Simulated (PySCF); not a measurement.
Compound: C2H9NOSi2.
Z-matrix (Å and degrees, GFN2-xTB geometry), rows numbered from 1:
```
O 
Si  1  1.6308
N   2  1.7293  1  109.85
C   3  1.4517  2  118.73  1   151.13
C   4  1.5303  3  110.13  2   -48.91
Si  5  1.9167  4  108.04  3    43.72
H   1  0.9531  2  120.84  3   -50.24
H   2  1.4647  1   98.28  3  -121.55
H   3  1.0087  2  120.68  1   -62.54
H   4  1.0960  3  108.62  2  -169.75
H   4  1.1017  3  111.20  2    72.34
H   5  1.0910  4  108.61  3   -75.12
H   5  1.0889  4  109.32  3   168.46
H   6  1.4712  2  122.29  1    -0.52
H   6  1.4704  2  115.77  1   132.87
```

Computed with TDDFT CAM-B3LYP/def2-SVPD, vertical, gas phase, core orbitals frozen in the response in PySCF.

Frontier orbitals with the atoms that hold most of them (Löwdin shares over 4%, at most four atoms; ? is withheld):

```
orbital  ε (eV)                             atoms
 HOMO-3  -10.68  Si6 26%, H15 16%, H14 15%, C5 9%
 HOMO-2  -10.15   C5 25%, Si6 24%, C4 13%, H15 8%
 HOMO-1   -8.84                                 ?
   HOMO   -8.35    N3 55%, C4 12%, Si2 9%, H11 6%
   LUMO       ?                                 ?
 LUMO+1    0.97    Si6 19%, Si2 14%, C4 9%, C5 9%
 LUMO+2    1.54  Si6 36%, Si2 21%, H14 11%, O1 8%
```

Task: Give the leading atoms of the LUMO.

Result: Si2 (bonded to N, O, Si and H) 25%; Si6 (bonded to C, Si and 2 H) 21%; O1 (bonded to Si and H) 17%; H7 (bonded to O) 8%. By element: silicon 46%, oxygen 17%, hydrogen 8% or more.

Task: Give the leading atoms of the HOMO-1.

Result: Si6 (bonded to C, Si and 2 H) 27%; Si2 (bonded to N, O, Si and H) 21%; O1 (bonded to Si and H) 14%; C5 (bonded to C, Si and 2 H) 14%. By element: silicon 48%, oxygen 14%, carbon 14% or more.

Task: What is the LUMO energy, and the HOMO–LUMO gap?

Result: ε(LUMO) = 0.72 eV; the gap is 9.08 eV (0.3336 hartree).

Task: The HOMO–LUMO gap is 9.08 eV. Where does the response calculation put the lowest singlet, and from which orbitals?

Result: S1 is at 5.96 eV (f = 0.015), 3.12 eV below the gap, made of HOMO→LUMO (77%), HOMO→LUMO+1 (13%). Without the coupling terms of the response equations the lowest excitation would equal the gap.

Task: Give energy, strength and leading configuration of S1 and S4, and follow the Löwdin shares of the leading atoms from the occupied to the empty orbital.

Result: 
- S1 (5.96 eV, f 0.015), HOMO→LUMO (77%): N3 55% → at most 8%, C4 12% → at most 8%, Si2 9% → 25%, Si6 at most 7% → 21%
- S4 (6.77 eV, f 0.041), HOMO-1→LUMO+1 (73%): Si6 27% → 19%, Si2 21% → 14%

Löwdin shares depend on the basis, the more so with diffuse functions.

One conformer stands for the species.

The TDDFT CAM-B3LYP/def2-SVPD run behind this (15 atoms in its input) took 58 s (wall time) on one thread (processor not recorded).
